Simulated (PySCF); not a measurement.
Work out the structure from these simulated measurements.

Formula: C5H13InN2.

- 13C NMR: chemical shifts (computed TMS as zero) by class: 157.5 (1 C), 39.2 (2 C), -6.6 (2 C) ppm [GIAO KT2/pcSseg-1 (def2-TZVP on In)]
- Rotational structure: rotational constants A, B, C: 1.421, 1.052, 0.879 GHz [PBE0-D3(BJ)/def2-SVP]
- NMR, other nuclei: isotropic shieldings of nuclei other than C and H, by class: 111 (2 N) ppm [GIAO KT2/pcSseg-1 (def2-TZVP on In)]
- UV, first state: lowest singlet excitation: 4.95 eV (250 nm, f = 0.000) [TDDFT PBE0/def2-SVPD]
- UV, strongest line: among the 10 lowest singlet transitions: S6 at 6.12 eV (203 nm, f = 0.142) [TDDFT PBE0/def2-SVPD]
- Polarisability: 117.6 au [PBE0/def2-SVPD]

The electronic properties come from PySCF, for the isolated species, density fitting. Levels stand in brackets. Isolated species at its PBE0-D3(BJ)/def2-SVP geometry (one conformer only). Atoms past krypton carry effective core potentials; spin–orbit coupling is left out. Each NMR value is the plain mean over a class of atoms that symmetry, rotation or inversion makes alike.

Question: Propose a structure and show how it fits.

Answer: 5 carbons fall into 3 classes; from least to most shielded: carbon bonded to 2 N and H (157.5 ppm), carbon bonded to N and 3 H (39.2 ppm, 2 C), carbon bonded to In and 3 H (-6.6 ppm, 2 C). The other shieldings belong to: 111 ppm, nitrogen bonded to 2 C and In. By its constants the optimised geometry is an asymmetric top. Structure: InMe2(fmdMe) (`C[N]1C=[N](C)->[In]1([CH3])[CH3]`). The assignments are read from this structure; whether some other isomer fits the data as well wasn't checked. NMR values of atoms bound to In lack the spin–orbit term that these neighbours bring.

Wall time of the runs with 21 atoms in the input: KT2/pcSseg-1 In:def2-TZVP NMR shielding, 3.6 min; TDDFT PBE0/def2-SVPD, 3.7 min; PBE0-D3(BJ)/def2-SVP geometry optimisation, 8 min. They ran on one thread of AMD EPYC. The times give a sense of scale, and aren't a controlled comparison. The hosts were shared with other jobs, which can slow a run.
